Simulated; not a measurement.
CH10Si3 (`C[SiH]([SiH3])[SiH3]`). Charge 0, multiplicity 1.

```xyz
14

C    -0.365    0.586    1.837
Si   -0.429   -0.389    0.227
Si    1.658   -1.317   -0.282
Si   -1.090    0.973   -1.558
H    -1.344    1.010    2.071
H    -0.064   -0.058    2.666
H     0.353    1.405    1.763
H    -1.415   -1.504    0.347
H     1.587   -2.105   -1.542
H     2.133   -2.213    0.809
H     2.666   -0.235   -0.463
H    -1.149    0.189   -2.821
H    -0.111    2.081   -1.741
H    -2.429    1.577   -1.313
```

(1) What are the harmonic wavenumbers in cm⁻¹ at PBE0-D4/def2-TZVP (finite differences of forces, unscaled)? (Estimate.)

(2) Is this a minimum?

(3) Give the ideal-gas thermochemistry at 298.15 K and 1 bar (rigid rotor, harmonic oscillator; point group Cs, symmetry number 1).

(4) And at 400, 500, 600, 800 and 1000 K?

Results:

(1) The calculation gave: 84, 91, 100, 140, 145, 161, 377, 418, 439, 495, 497, 550, 660, 705, 713, 800, 870, 872, 903, 935, 937, 939, 943, 1273, 1452, 1453, 2183, 2203, 2207, 2212, 2215, 2219, 2222, 3051, 3138, 3139.

(2) Yes, all 36 modes are real.

(3) Zero-point energy 249.7 kJ/mol; H(298) − E = 276.8 kJ/mol; entropy 391.7 J/(mol·K), of which translation 167.1, rotation 116.9, vibration 107.8; G(298) − E = 160.0 kJ/mol. Modes under 100 cm⁻¹ are hindered rotations or soft bends, so the harmonic entropy is rough.

(4) 
```
T (K)  H − E (kJ/mol)  S (J/mol/K)  G − E (kJ/mol)
  400           293.0        438.2           117.7
  500           311.4        479.2            71.8
  600           331.8        516.4            21.9
  800           377.4        581.9           -88.1
 1000           428.0        638.2          -210.2
```

Wall times of runs on this molecule (14 atoms): PBE0-D4/def2-TZVP relaxation, 22 s; PBE0-D4/def2-TZVP vibrational analysis, 3.7 min. They ran on 4 threads (processor not recorded). The program was a development build.
